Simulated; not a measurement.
All-electron atom: U I in [Rn] 5f3 6d1 7s2. Method: scalar-relativistic Kohn-Sham, PBE, spin-polarised, spherical densities, finite nucleus; open shells are filled with parallel spins first (spin-orbit coupling, left out, can overturn this in heavy ions); Fermi nuclear charge, rms radius 5.8571 fm; computed with a radial shooting solver on a logarithmic mesh with Libxc functionals.

Unscreened Slater integrals over Kohn-Sham orbitals (cm^-1). They are taken over the spin-up orbitals.

| integral | value |
|---|---|
| F0(6d,6d) | 62656 |
| F2(6d,6d) | 31840 |
| F4(6d,6d) | 20736 |
| F0(6d,5f) | 78680 |
| F2(6d,5f) | 25999 |
| F4(6d,5f) | 14066 |
| G1(6d,5f) | 17855 |
| G3(6d,5f) | 12491 |
| G5(6d,5f) | 9171.4 |
| F0(6d,7s) | 54101 |
| G2(6d,7s) | 21541 |
| F0(6d,6p) | 76541 |
| F2(6d,6p) | 33360 |
| G1(6d,6p) | 34323 |
| G3(6d,6p) | 21370 |
| F0(5f,5f) | 136280 |
| F2(5f,5f) | 66092 |
| F4(5f,5f) | 42534 |
| F6(5f,5f) | 30996 |
| F0(5f,7s) | 62124 |
| G3(5f,7s) | 4579.8 |
| F0(5f,6p) | 117940 |
| F2(5f,6p) | 54653 |
| G2(5f,6p) | 40076 |
| G4(5f,6p) | 28864 |
| F0(7s,7s) | 49407 |
| F0(7s,6p) | 60942 |
| G1(7s,6p) | 5700.6 |
| F0(6p,6p) | 108830 |
| F2(6p,6p) | 59408 |

Derived for the open shells (J is the average intra-shell exchange parameter used in DFT+U). 5f: F4/F2 = 0.644, F6/F2 = 0.469, J = (286 F2 + 195 F4 + 250 F6)/6435 = 5431 cm^-1. 6d: Racah B = F2/49 - 5 F4/441 = 414.7 cm^-1, C = 35 F4/441 = 1646 cm^-1, C/B = 3.97, F4/F2 = 0.651, J = (F2 + F4)/14 = 3755 cm^-1.

The calculation behind this took 5.4 s of wall time on one thread (processor not recorded).
